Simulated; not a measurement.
`[SiH3][SiH2]SCS` + `C=COCC` → `C=CO[SiH2][SiH3]` + `CCSCS`  (formal exchange of groups at the Si–S bond)

Program: an electronic-structure code. Geometries: PBE0-D4/def2-TZVP. ΔE: electronic, gas phase. CBS: MP2 limit from def2 TZ/QZ plus the TZ coupled-cluster correction, frozen cores. Functionals use def2-TZVPP. Each species was taken in one conformer, which may not be the lowest.

```csv
level,ΔE (kJ/mol)
PBE0-D4,-22.5
PBE,-24.2
r2SCAN,-27.4
SCS-MP2/def2-TZVPP,-40.8
CCSD/def2-TZVPP,-38.8
CCSD(T)/def2-TZVPP,-34.8
HF/def2-QZVPP,-54.3
HF/CBS(def2),-54.6
```

Q: What does CCSD(T)/CBS give? (Estimate.)

A: The calculation gave: -35.0 kJ/mol. The listed levels differ from it by 12.5, 10.8, 7.6, -5.8, -3.8, 0.2, -19.3, -19.6 kJ/mol.

Largest T1 diagnostic among the species: 0.013.

The D4 term adds +9.3 kJ/mol with B3LYP and +4.9 kJ/mol with PBE0; it sums over pairs of atoms, weighted by their polarisabilities, and B3LYP, whose exchange is more repulsive, gets the larger term. From PBE to PBE0 (25 % exact exchange), in def2-TZVPP and without D4, ΔE moves by −3.1 kJ/mol.

B3LYP here is the variant with VWN-RPA as its local correlation; programs differ in this.

CCSD(T)/CBS has its own doubt, a few kJ/mol and more with outer-core shells, so smaller differences from it don't rank the levels.

Wall-clock times of runs on species here (13 atoms): PBE0-D4/def2-TZVPP single point (4 runs), 2.7 to 5.5 s each; CCSD(T)/def2-TZVPP single point (4 runs), 3.4 to 5.9 min each. They ran on 4 threads of Arm Neoverse V1 or Intel Xeon Platinum 8581C. The hosts were shared, and the program was a development build.
